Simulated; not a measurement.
input.yaml

```yaml
crystal:
  periodic: [false, false, false]
  atoms:
    - { symbol: W, position_ang: [-0.001085, -0.205612, -0.126267] }
    - { symbol: H, position_ang: [0.049003, 0.013565, 1.564515] }
    - { symbol: Cl, position_ang: [2.306622, 0.079102, 0.320482] }
    - { symbol: H, position_ang: [0.046848, 1.386292, 0.391704] }
    - { symbol: Cl, position_ang: [-2.250112, 0.07583, -0.068295] }
    - { symbol: O, position_ang: [0.116472, -1.997868, 0.444545] }
    - { symbol: H, position_ang: [0.377691, -2.443244, 1.265108] }
    - { symbol: F, position_ang: [0.287461, 0.594834, -1.828192] }
basis:
  gaussian: { orbitals: def2-SVP }
hamiltonian:
  xc: b3lyp
  dispersion: d4
relax:
  f_tol: 0.03
  max_steps: 50
```

Run as:

```bash
$ dft run input.yaml --threads 2 --pin off --max-ram 3072MiB --backend cpu --events-out ev --progress --plain --runs-dir out
```

Hardware: 2 threads of Arm Neoverse V2, with other jobs on the host.

Problem. Roughly how long does this run take, and how much memory?

Solution. 39 s, with a peak of 0.27 GiB, for 10 ionic steps.
